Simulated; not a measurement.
All-electron atom: the ytterbium ion Yb4+ in [Kr] 4d10 4f12.5 5s2 5p5.5 (fractional occupations, a model configuration).

Calculated with a radial shooting solver on a logarithmic mesh with Libxc functionals: scalar-relativistic Kohn-Sham, LDA (Slater exchange, VWN5 correlation), spin-polarised, spherical densities, finite nucleus; open shells are filled with parallel spins first (spin-orbit coupling, left out, can overturn this in heavy ions); Fermi nuclear charge, rms radius 5.3108 fm.

Energy parts (hartree):
| part | energy |
|---|---|
| total | -14045.8394 |
| kinetic | 15299.3844 |
| electron-nucleus | -34453.1448 |
| Hartree | 5390.2760 |
| exchange-correlation | -282.3550 |

Orbitals (lengths in bohr, moments of r in powers of bohr; r(90%) holds 90 % of the orbital's charge):
orbital  occ.  eigenvalue (hartree)  r(90%)      <r^2>   <1/r>      <r>
1s up       1             -2250.023  0.0357  0.0005307   80.55  0.01968
1s down     1             -2250.021  0.0357  0.0005307   80.55  0.01968
2s up       1             -382.9087   0.129   0.008222   18.78  0.08340
2s down     1             -382.9063   0.129   0.008222   18.78  0.08340
2p up       3             -337.9117   0.121   0.006718   17.25  0.07417
2p down     3             -337.9094   0.121   0.006718   17.26  0.07417
3s up       1             -87.84881   0.318    0.05381   6.936   0.2170
3s down     1             -87.82029   0.318    0.05379   6.938   0.2170
3p up       3             -74.27943   0.324    0.05429   6.460   0.2164
3p down     3             -74.25088   0.324    0.05427   6.462   0.2164
3d up       5             -57.69996   0.305    0.04515   6.121   0.1962
3d down     5             -57.67746   0.305    0.04513   6.122   0.1961
4s up       1             -18.86727   0.701     0.2686   2.940   0.4876
4s down     1             -18.81250   0.701     0.2686   2.939   0.4877
4p up       3             -14.40232   0.753     0.3049   2.684   0.5176
4p down     3             -14.34850   0.753     0.3050   2.683   0.5177
4d up       5              -8.51749   0.838     0.3612   2.377   0.5578
4d down     5              -8.46455   0.839     0.3614   2.376   0.5580
4f up       7              -2.04634    1.20     0.6379   1.828   0.7063
4f down   5.5              -1.99540    1.20     0.6457   1.823   0.7096
5s up       1              -3.79715    1.67      1.525   1.141    1.166
5s down     1              -3.75950    1.68      1.533   1.138    1.169
5p up       3              -2.70483    1.96      2.045  0.9696    1.347
5p down   2.5              -2.67267    1.96      2.062  0.9655    1.352
5d up       0              -1.42150    2.73      3.838  0.6931    1.835
5d down     0              -1.40128    2.75      3.907  0.6865    1.851
6s up       0              -1.26011    3.71      7.696  0.4915    2.630
6s down     0              -1.25150    3.73      7.772  0.4888    2.643

The highest occupied level is 4f down at -54.298 eV. The spin density at the nucleus is -1.371 e/bohr^3 (1s -0.364, 2s -0.537, 3s -5.226, 4s 1.409, 5s 3.347). Summed over all electrons, <r^2> = 29.29 bohr^2, which gives a Langevin (diamagnetic) susceptibility term of -23.2 x 10^-6 cm^3/mol. Spin moment in Bohr magnetons: 2. The electron density at the nucleus is 1.081e+06 e/bohr^3 (large components only).

Time and hardware: the run behind this needed 0.23 s of wall time on one thread (processor not recorded).
